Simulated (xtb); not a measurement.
C2H3O2 (SMILES [CH2-]C(=O)O), charge -1, singlet, from a rough starting geometry.

xtb was given this input:
```
$ xtb mol.xyz --gfn 2 --chrg -1 --opt vtight --json

# file mol.xyz
7

C     -0.04227059     0.49363288     0.05653608
O      0.18578834     1.71589990     0.03258641
O     -1.24403178    -0.04763731     0.04417046
H     -1.86782221     0.68427516     0.00286134
C      1.06099670    -0.58038195     0.00220026
H      0.92441407    -1.17408827     0.86908878
H      0.95055129    -1.14502254    -0.85263414
```

**Question.** What does this run give for the HOMO-LUMO gap, total energy at the end of the optimisation?

**Answer.** 
* **HOMO-LUMO gap**: 5.11 eV
* **total energy at the end of the optimisation**: -14.118512 Ha
